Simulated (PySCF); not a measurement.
**[Gd(MeCN)]3+ at several levels of theory**

Computed with PySCF 2.14.0 (density fitting, no spin-orbit coupling) at the geometry relaxed with TPSS:

```xyz
7
[Gd(MeCN)]3+ (singlet in the valence; each metal's 4f electrons, 7 of them, lie in its core potential, out of spins and levels)
Gd    0.0000    0.0000   -0.4878
N     0.0000    0.0000    1.6769
C     0.0000    0.0000    2.8768
C    -0.0001    0.0000    4.2849
H    -1.0535    0.0000    4.6684
H     0.5266   -0.9123    4.6684
H     0.5266    0.9123    4.6684
```

```tsv
level	basis	state	HOMO (eV)	gap (eV)	charge on Gd1 (e)	population of f-type functions on Gd1 (polarisation alone where 4f lies in the core)	dipole about the centre of mass (D)	largest force component (eV/Å)
TPSS	Gd lcecp-1-SVP with ECP53, N def2-SVP, C def2-SVP, H def2-SVP	singlet	-22.99	3.69	2.31	0.02	6.35	0.00
revPBE	the same	singlet	-22.90	3.44	2.28	0.02	6.66	0.62
TPSSh	the same	singlet	-23.45	4.50	2.34	0.02	6.02	0.55
B3LYP	the same	singlet	-23.88	4.96	2.33	0.03	5.97	0.84
TPSS	Gd lcecp-1-TZVP with ECP53, N def2-TZVP, C def2-TZVP, H def2-TZVP	singlet	-22.95	3.69	2.44	0.02	6.39	0.67
```

In the lcecp rows the 4f levels are missing from HOMO and gap, and the state counts the valence alone.

Charges are Mulliken's, which hang on the basis. The relaxation used the grid (50, 194), these runs (75, 302) or, all-electron (x2c bases, spin-free X2C Hamiltonian), (99, 590).

Question: What does PBE with Gd lcecp-1-SVP with ECP53, N def2-SVP, C def2-SVP, H def2-SVP give here?

Answer: state singlet, HOMO (eV) -22.95, gap (eV) 3.44, charge on Gd1 (e) 2.27, population of f-type functions on Gd1 (polarisation alone where 4f lies in the core) 0.02, dipole about the centre of mass (D) 6.76, largest force component (eV/Å) 0.66. Time: 4.4 s on 2 threads of Arm Neoverse V2, on a shared host, from an already converged density.

In the first row's basis the gap widens with exact exchange: 3.4 to 3.7 eV for revPBE, PBE, TPSS (none); 4.5 to 5.0 eV for TPSSh, B3LYP (a fixed share).

No frequency check is given that shows the relaxed geometry to be a minimum. An lcecp potential fixes the number of 4f electrons, so in runs with it no electron can move into or out of that shell.
